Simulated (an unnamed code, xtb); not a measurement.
One start relaxed at several levels (xtb for GFN2-xTB, else the unnamed code in def2-TZVP; the unnamed code runs restricted): BH3(HNMe2), reference geometry (rough xTB geometry).

```xyz
14

B     -0.0851     1.5081    -0.2165
H      0.9165     1.9370    -0.7056
H     -0.9797     1.4146    -0.9991
H     -0.3935     2.0963     0.7743
C      0.8297    -0.8283    -0.8029
N      0.2720    -0.0219     0.2734
C     -0.8832    -0.6711     0.8784
H      1.0861    -1.8363    -0.4622
H      0.0952    -0.8970    -1.6033
H      1.7189    -0.3421    -1.1978
H      0.9841     0.1199     0.9852
H     -0.6360    -1.6671     1.2581
H     -1.6658    -0.7575     0.1267
H     -1.2594    -0.0546     1.6912
```
Charge 0, spin multiplicity 1.

Bonds are judged by distance (1.2 times the sum of covalent radii, 1.32 for bridging hydrogen, 1.5 where pieces are held stiffly; atoms across a flat four-ring of two O, N, S or halogen bridges, and doubly bridged s-block atoms, are not joined).

```tsv
level	first stationary point	lowering from it (kcal/mol)	final structure	point group	B–N bonds (Å)	C–N bonds (Å)	B–H bonds (Å)	lowest mode (cm⁻¹)	rough cost (core-s, shared machine)
GFN2-xTB	minimum	0.0	same bonds, tetrahedral	Cs	1.645	1.457	1.191 to 1.193	184	-
PBE	minimum	0.0	same bonds, tetrahedral	Cs	1.636	1.483	1.220 to 1.221	179	300
PBE0	minimum	0.0	same bonds, tetrahedral	Cs	1.625	1.469	1.214 to 1.215	181	400
```
